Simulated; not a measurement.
Isolated molecules relaxed with PBE0-D4/def2-TZVP; ΔE leaves out vibrations. CBS: MP2 limit from def2 TZ/QZ plus the TZ coupled-cluster correction, frozen cores. This one scheme is used for every species. Functionals use def2-TZVPP. B3LYP here is the variant with VWN-RPA as its local correlation; programs differ in this. Each species was taken in one conformer, which may not be the lowest.

`FC[C@@H](F)[C@H](F)CF` + `N#CO` → `N#COCF` + `FCC(F)CF`  (substitution at a C–C bond)

`FC[C@@H](F)[C@H](F)CF`:

Z-matrix (Å, degrees):
```
C
C 1 1.506
F 1 1.376 2 109.7
H 1 1.092 2 110.2 3 -119.7
H 1 1.094 2 110.1 3 119.4
C 2 1.513 1 112.2 3 -167.7
F 2 1.384 1 109.3 3 70.1
H 2 1.096 1 109.3 3 -46.9
F 6 1.384 2 110.0 1 -45.9
C 6 1.506 2 112.2 1 -167.8
H 6 1.096 2 108.8 1 71.2
F 10 1.376 6 109.7 2 -167.6
H 10 1.092 6 110.2 2 72.6
H 10 1.094 6 110.1 2 -48.3
```

`N#CO`:

Cartesian coordinates in Å:
```
N 0.447 0.060 -1.552
C 0.198 -0.096 -0.438
O -0.043 -0.330 0.808
H -0.601 0.365 1.182
```

`N#COCF`:

Cartesian coordinates in Å:
```
N -0.441 -2.281 0.921
C -0.622 -1.226 0.494
O -0.875 -0.050 0.031
C 0.258 0.761 -0.247
F 0.845 0.343 -1.386
H -0.141 1.764 -0.385
H 0.976 0.690 0.573
```

`FCC(F)CF`:

```xyz
11

F    -0.883    0.625   -1.639
C    -0.176   -0.473   -1.196
C     0.562   -0.164    0.079
F     1.647    0.647   -0.195
C    -0.310    0.506    1.108
F     0.331    0.524    2.326
H     0.536   -0.760   -1.974
H    -0.884   -1.291   -1.029
H     0.951   -1.104    0.490
H    -1.250   -0.044    1.220
H    -0.524    1.535    0.810
```

Is it downhill or uphill in electronic energy at CCSD(T)/CBS, and by how much? (Best estimate.)

Computed: Uphill: ΔE = +34.0 kJ/mol.

What do these levels give: r2SCAN-D4, ωB97X-V, ωB97M-V, PBE, B3LYP, MP2/def2-TZVPP, SCS-MP2/def2-TZVPP, CCSD(T)/def2-TZVPP, MP2/def2-QZVPP, HF/CBS(def2), MP2/CBS(def2), CCSD/CBS(def2)? (Best estimate.)

Computed: r2SCAN-D4 31.1, ωB97X-V 30.7, ωB97M-V 33.5, PBE 27.3, B3LYP 23.6, MP2/def2-TZVPP 32.6, SCS-MP2/def2-TZVPP 28.5, CCSD(T)/def2-TZVPP 31.2, MP2/def2-QZVPP 34.0, HF/CBS(def2) 19.5, MP2/CBS(def2) 35.4, CCSD/CBS(def2) 33.9 kJ/mol.

Largest T1 diagnostic among the species: 0.014.

In def2-TZVPP, CCSD(T) changes the Hartree–Fock value by +11.1 kJ/mol (the triples alone add +0.1 kJ/mol) and MP2 changes it by +12.5 kJ/mol. The D4 term adds +3.5 kJ/mol with B3LYP and +2.0 kJ/mol with PBE0; it sums over pairs of atoms, weighted by their polarisabilities, and B3LYP, whose exchange is more repulsive, gets the larger term.

Wall times of runs on species here (4 to 14 atoms): PBE0-D4/def2-TZVPP single point (4 runs), 1.8 to 15 s each on 2 to 4 threads, plus one NVIDIA H100 GPU for one of the runs; B97M-V/def2-TZVPP single point (3 runs), 4.3 to 14 s each on 2 to 4 threads, plus one NVIDIA H100 GPU for one of the runs; CCSD(T)/def2-QZVPP single point (2 runs), 18 to 21 s each on one NVIDIA H100 GPU, with 2 threads; PBE0-D4/def2-TZVP vibrational analysis (2 runs), 22 s to 2.3 min each on 2 to 4 threads. They ran on AMD EPYC 7R13 or Arm Neoverse V2. The hosts and some GPUs were shared, so the times are rough. The program was a development build.
